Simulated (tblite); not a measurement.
C₆H₁₀O₃Si.
Numbering: `[CH:1]#[C:2][C@@H:3]1[CH2:4][C@H:5]1[O:6][Si:7]([CH3:8])([OH:9])[OH:10]` (hydrogens: H11 on C1; H12 on C3; H13, H14 on C4; H15 on C5; H16, H17, H18 on C8; H19 on O9; H20 on O10)

Structure optimised with GFN2-xTB, isolated species.

(1) List the bond lengths, angles and torsions at this level.

## Answers

(1) 
```csv
bond,length (Å),order
C1≡C2,1.198,triple
C2–C3,1.426,single
C3–C4,1.513,single
C4–C5,1.492,single
C5–O6,1.381,single
O6–Si7,1.629,single
Si7–C8,1.896,single
Si7–O9,1.625,single
Si7–O10,1.637,single
C3–C5,1.511,single
C1–H11,1.049,single
C3–H12,1.083,single
C4–H13,1.079,single
C4–H14,1.079,single
C5–H15,1.084,single
"C8–H16, C8–H17, C8–H18",1.086,single
O9–H19,0.954,single
O10–H20,0.953,single
```

Bonds in one row agree within 0.01 Å and their mean is given. Orders are formal, as drawn. A selection of angles:
```csv
angle,degrees
C2–C1–H11,179.4
C1–C2–C3,179.4
C2–C3–C4,120.1
C2–C3–C5,119.6
C2–C3–H12,114.7
C4–C3–C5,59.1
C4–C3–H12,116.5
C5–C3–H12,115.8
C3–C4–C5,60.4
C3–C4–H13,118.2
C3–C4–H14,117.1
C5–C4–H13,118.2
C5–C4–H14,117.6
H13–C4–H14,114.8
C4–C5–O6,118.2
C4–C5–H15,118.9
O6–C5–H15,113.4
C3–C5–C4,60.5
C3–C5–O6,118.7
C3–C5–H15,117.4
C5–O6–Si7,126.5
O6–Si7–C8,114.9
O6–Si7–O9,105.2
O6–Si7–O10,105.3
C8–Si7–O9,107.1
C8–Si7–O10,111.4
O9–Si7–O10,113.0
Si7–C8–H16,111.4
H16–C8–H17,107.8
Si7–O9–H19,119.6
Si7–O10–H20,120.2
```

Torsions: C2–C3–C4–C5 -109° (anticlinal); C3–C4–C5–O6 -109° (anticlinal); C4–C5–O6–Si7 157° (antiperiplanar); C5–O6–Si7–C8 -69° (synclinal); C2–C3–C5–C4 109° (anticlinal); H19–O9–Si7–O6 -26° (synperiplanar); H20–O10–Si7–O6 175° (antiperiplanar).

Si7 (oxygen-bound silicon) is distorted tetrahedral (angles from 105.2° to 114.9°). The 3-membered ring C3–C4–C5 has internal angles of 59.1° to 60.5°. The 5 C–C bonds span 1.198 Å (C1≡C2, drawn triple) to 1.513 Å (C3–C4, drawn single), a spread of 0.315 Å.

Point group: C1 (no symmetry element, even within 0.4 Å). Its GFN2-xTB frequencies are all real (lowest 26 cm⁻¹). One conformer, not necessarily the lowest (C4–C5–O6–Si7 157°, C5–O6–Si7–C8 -69°, O6–Si7–O9–H -26°, O6–Si7–O10–H 175°). 3 starts were optimised and ended at 0.00, 0.92 and 2.20 kcal/mol (GFN2-xTB); the lowest of these is shown.

Hardware: Arm Neoverse V1, one thread, no GPU, on a shared host. Cost: 1.5 s. This is the geometry optimisation.

The numbers are calculated, not measured.
